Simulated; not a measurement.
Reactions of C$_{2}$H$_{8}$AlClSi, SMILES `C[SiH2][Al]([CH3])[Cl]`.

Gas-phase electronic energies from the program, PBE0-D4/def2-TZVP geometries. CBS: MP2 limit from def2 TZ/QZ plus the TZ coupled-cluster correction, frozen cores. This one scheme is used for every species. For Ge, Ti outer-core shells are correlated without core-valence functions, which leaves a few kJ/mol of doubt a bond. Scalar relativity is left out up to krypton. One conformer a species, not always the lowest.

Question: Order these by ΔE at CCSD(T)/CBS, lowest first. (Best estimate.)
A. `C[SiH2][Al]([CH3])[Cl]` + `[SH][Ti]([Cl])([Cl])[Cl]` → `C[SiH2][S][Ti]([Cl])([Cl])[Cl]` + `[CH3][AlH][Cl]`
B. `C[SiH2][Al]([CH3])[Cl]` + `OC(S)S` → `CSC(O)S` + `[CH3][Al]([SiH3])[Cl]`
C. `C[SiH2][Al]([CH3])[Cl]` + `BS` → `BS[SiH2]C` + `[CH3][AlH][Cl]`
D. `C[SiH2][Al]([CH3])[Cl]` + `[OH][GeH3]` → `C[SiH2][O][GeH3]` + `[CH3][AlH][Cl]`
E. `C[SiH2][Al]([CH3])[Cl]` + `O[SiH2]F` → `[CH3][Al]([Cl])[SiH](O)F` + `C[SiH3]`
F. `C[SiH2][Al]([CH3])[Cl]` + `O[SiH3]` → `[CH3][Al]([Cl])[O][SiH3]` + `C[SiH3]`
G. `C[SiH2][Al]([CH3])[Cl]` + `C[SiH2]O` → `C[SiH2]C[SiH2]O` + `[CH3][AlH][Cl]`

Answer: F (-166.3 kJ/mol), D (-108.4 kJ/mol), A (-84.0 kJ/mol), C (-53.1 kJ/mol), G (-3.8 kJ/mol), E (+17.5 kJ/mol), B (+38.9 kJ/mol).

Largest T1 diagnostic: 0.026, for `[SH][Ti]([Cl])([Cl])[Cl]`, so its coupled-cluster energy is less sure.

Wall times of runs on species here: PBE0-D4/def2-TZVP vibrational analysis (14 runs), 8 s to 3.7 min each. They ran on 2 to 4 threads of various AMD EPYC, Arm Neoverse and Intel Xeon processors (where recorded), plus one NVIDIA H100 GPU for one of the runs. Some shared hosts and GPUs; development build.
